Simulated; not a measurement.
Polarisability of the thorium ion Th3+, [Rn] 5f1, at imaginary frequency. Method: scalar-relativistic Kohn-Sham, exchange-only LDA, spin-unpolarised, spherical densities, finite nucleus; Fermi nuclear charge, rms radius 5.7848 fm; computed with a radial shooting solver on a logarithmic mesh with Libxc functionals. Response by self-consistent Sternheimer equations with the Hartree and adiabatic exchange-only LDA kernel, the relativistic mass of each level held fixed and spin-orbit coupling left out.

| w (hartree) | alpha1(iw) (bohr^3) |
|---|---|
| 0.00266 | 15.38 |
| 0.0143 | 14.77 |
| 0.0360 | 12.85 |
| 0.0697 | 11.07 |
| 0.118 | 10.15 |
| 0.186 | 9.615 |
| 0.280 | 9.089 |
| 0.413 | 8.329 |
| 0.605 | 7.173 |
| 0.892 | 5.602 |
| 1.35 | 3.851 |
| 2.12 | 2.296 |
| 3.59 | 1.161 |
| 6.94 | 0.4456 |
| 17.5 | 0.1040 |

Static values: alpha1 = 15.41 bohr^3 (2.283 angstrom^3; uncoupled 36.07). C6 = 85.09, triple-dipole C9 = 661.4 atomic units. One-pole (London) frequency 4 C6 / (3 alpha1^2) = 0.478 hartree, against 0.786 for minus the highest occupied eigenvalue.

The calculation behind this took 1.2 s of wall time on one thread (processor not recorded).
